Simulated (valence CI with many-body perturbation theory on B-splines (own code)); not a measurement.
## Level structure of Fl¹⁰⁹⁺

Calculated by configuration interaction combined with many-body perturbation theory (CI+MBPT): three valence electrons over a frozen Dirac-Fock core [He], radial functions for each j: 11 s, 11 p, 10 d, 8 f, 5 g, 2 h, with the one-electron correlation potential Σ1 (screened to all orders), the two-electron term Σ2, the three-electron term Σ3, Breit, model QED; selected single and double excitations, second order for the rest, scaled by the run's own slope (own B-spline code, finite nucleus).

No measured spectrum was set against this ion. As an estimate, large intervals hold to a few tenths of a per cent, small ones and those within an open d or f shell to about a per cent. The start configuration was taken from a lighter ion of the sequence.

Levels 1 to 45 of 226, with energies above the lowest level, (2s^2 2p1/2) J=1/2. "Leading %" is the weight of the configuration and term that name the level; weights of strongly mixed levels are sums over their largest components and can fall short. In the jj column 3d3/2^4 stands for four electrons in 3d with j = 3/2.

| No. | Configuration | Term | J | E (eV) | Leading % | Second component | g | Leading jj |
| --- | --- | --- | --- | --- | --- | --- | --- | --- |
| 1 | 2s²2p | ²P° | 1/2 | 0 | 100 |  | 0.516 | 2s^2 2p1/2 (100 %) |
| 2 | 2s2p² | ⁴P | 1/2 | 485 | 45 | 33 % 2s2p² ²S | 1.872 | 2s 2p1/2^2 (100 %) |
| 3 | 2s²2p | ²P° | 3/2 | 12669 | 98 |  | 1.242 | 2s^2 2p3/2 (98 %) |
| 4 | 2s2p² | ⁴P | 3/2 | 12952 | 89 | 7 % 2s2p² ²D | 1.557 | 2s 2p1/2 2p3/2 (100 %) |
| 5 | 2s2p² | ²D | 5/2 | 12984 | 66 | 34 % 2s2p² ⁴P | 1.223 | 2s 2p1/2 2p3/2 (100 %) |
| 6 | 2s2p² | ²D | 3/2 | 13144 | 60 | 40 % 2s2p² ²P | 0.914 | 2s 2p1/2 2p3/2 (100 %) |
| 7 | 2s2p² | ²P | 1/2 | 13151 | 67 | 33 % 2s2p² ⁴P | 1.274 | 2s 2p1/2 2p3/2 (100 %) |
| 8 | 2p³ | ²P° | 3/2 | 13629 | 50 | 27 % 2p³ ²D° | 1.245 | 2p1/2^2 2p3/2 (98 %) |
| 9 | 2s2p² | ⁴P | 5/2 | 25663 | 66 | 34 % 2s2p² ²D | 1.363 | 2s 2p3/2^2 (100 %) |
| 10 | 2s2p² | ²S | 1/2 | 25877 | 67 | 22 % 2s2p² ⁴P | 1.849 | 2s 2p3/2^2 (100 %) |
| 11 | 2s2p² | ²P | 3/2 | 25880 | 56 | 33 % 2s2p² ²D | 1.120 | 2s 2p3/2^2 (100 %) |
| 12 | 2p³ | ⁴S° | 3/2 | 26188 | 56 | 44 % 2p³ ²D° | 1.388 | 2p1/2 2p3/2^2 (100 %) |
| 13 | 2p³ | ²D° | 5/2 | 26197 | 100 |  | 1.097 | 2p1/2 2p3/2^2 (100 %) |
| 14 | 2p³ | ²P° | 1/2 | 26320 | 100 |  | 0.515 | 2p1/2 2p3/2^2 (100 %) |
| 15 | 2s²3s | ²S | 1/2 | 32779 | 97 |  | 1.940 | 2s^2 3s (97 %) |
| 16 | 2s²3p | ²P° | 1/2 | 32917 | 93 |  | 0.622 | 2s^2 3p1/2 (93 %) |
| 17 | 2s2p3s | ⁴P° | 1/2 | 33043 | 87 | 11 % 2s2p3s ²P° | 2.330 | 2s 2p1/2 3s (98 %) |
| 18 | 2s2p3s | ⁴P° | 3/2 | 33070 | 56 | 44 % 2s2p3s ²P° | 1.440 | 2s 2p1/2 3s (100 %) |
| 19 | 2s2p3p | ⁴D | 1/2 | 33148 | 73 | 22 % 2s2p3p ²P | 0.176 | 2s 2p1/2 3p1/2 (100 %) |
| 20 | 2s2p3s | ²P° | 1/2 | 33160 | 96 |  | 0.532 | 2s 2p1/2 3s (97 %) |
| 21 | 2s2p3p | ⁴D | 3/2 | 33172 | 38 | 36 % 2s2p3p ²D | 0.994 | 2s 2p1/2 3p1/2 (100 %) |
| 22 | 2s2p3p | ⁴P | 1/2 | 33309 | 43 | 32 % 2s2p3p ²S | 1.815 | 2s 2p1/2 3p1/2 (98 %) |
| 23 | 2p²3s | ⁴P | 1/2 | 33615 | 43 | 32 % 2p²3s ²S | 1.943 | 2p1/2^2 3s (97 %) |
| 24 | 2p²3p | ²P° | 1/2 | 33702 | 48 | 36 % 2p²3p ⁴D° | 0.605 | 2p1/2^2 3p1/2 (97 %) |
| 25 | 2s²3p | ²P° | 3/2 | 36664 | 98 |  | 1.293 | 2s^2 3p3/2 (98 %) |
| 26 | 2s²3d | ²D | 3/2 | 36754 | 97 |  | 0.760 | 2s^2 3d3/2 (97 %) |
| 27 | 2s2p3p | ⁴P | 3/2 | 36925 | 34 | 25 % 2s2p3p ⁴D | 1.396 | 2s 2p1/2 3p3/2 (100 %) |
| 28 | 2s2p3p | ²D | 5/2 | 36955 | 44 | 40 % 2s2p3p ⁴D | 1.252 | 2s 2p1/2 3p3/2 (100 %) |
| 29 | 2s2p3p | ²D | 3/2 | 36970 | 44 | 26 % 2s2p3p ²P | 1.161 | 2s 2p1/2 3p3/2 (99 %) |
| 30 | 2s2p3p | ²P | 1/2 | 36976 | 44 | 22 % 2s2p3p ²S | 1.362 | 2s 2p1/2 3p3/2 (100 %) |
| 31 | 2s2p3d | ⁴F° | 3/2 | 37002 | 64 | 15 % 2s2p3d ²D° | 0.590 | 2s 2p1/2 3d3/2 (100 %) |
| 32 | 2s2p3d | ²F° | 5/2 | 37032 | 40 | 34 % 2s2p3d ⁴F° | 0.933 | 2s 2p1/2 3d3/2 (100 %) |
| 33 | 2s2p3d | ²P° | 3/2 | 37052 | 29 | 27 % 2s2p3d ²D° | 1.046 | 2s 2p1/2 3d3/2 (100 %) |
| 34 | 2s2p3d | ⁴D° | 1/2 | 37060 | 51 | 44 % 2s2p3d ²P° | 0.471 | 2s 2p1/2 3d3/2 (100 %) |
| 35 | 2p²3p | ²P° | 3/2 | 37468 | 37 | 18 % 2p²3p ⁴D° | 1.292 | 2p1/2^2 3p3/2 (97 %) |
| 36 | 2s²3d | ²D | 5/2 | 37506 | 98 |  | 1.163 | 2s^2 3d5/2 (98 %) |
| 37 | 2p²3d | ²D | 3/2 | 37537 | 44 | 31 % 2p²3d ⁴F | 0.759 | 2p1/2^2 3d3/2 (98 %) |
| 38 | 2s2p3d | ⁴P° | 5/2 | 37755 | 33 | 31 % 2s2p3d ⁴D° | 1.282 | 2s 2p1/2 3d5/2 (100 %) |
| 39 | 2s2p3d | ²F° | 7/2 | 37785 | 44 | 34 % 2s2p3d ⁴F° | 1.171 | 2s 2p1/2 3d5/2 (100 %) |
| 40 | 2s2p3d | ²F° | 5/2 | 37803 | 44 | 28 % 2s2p3d ²D° | 1.044 | 2s 2p1/2 3d5/2 (100 %) |
| 41 | 2s2p3d | ²P° | 3/2 | 37811 | 40 | 29 % 2s2p3d ²D° | 1.150 | 2s 2p1/2 3d5/2 (100 %) |
| 42 | 2p²3d | ²D | 5/2 | 38293 | 38 | 17 % 2p²3d ⁴D | 1.163 | 2p1/2^2 3d5/2 (98 %) |
| 43 | 2p³ | ²P° | 3/2 | 38998 | 50 | 28 % 2p³ ²D° | 1.240 | 2p3/2^3 (100 %) |
| 44 | 2s²4s | ²S | 1/2 | 43665 | 98 |  | 1.970 | 2s^2 4s (98 %) |
| 45 | 2s²4p | ²P° | 1/2 | 43716 | 97 |  | 0.634 | 2s^2 4p1/2 (97 %) |

The ionisation energy to 2s² ¹S0 of the next ion comes out as 56170 eV. All 226 levels together are meant to be complete up to 51768 eV.

Time and hardware: the run behind this took 2.1 min (wall time) on one thread of Arm Neoverse V1. The host was shared, so the time is rough.
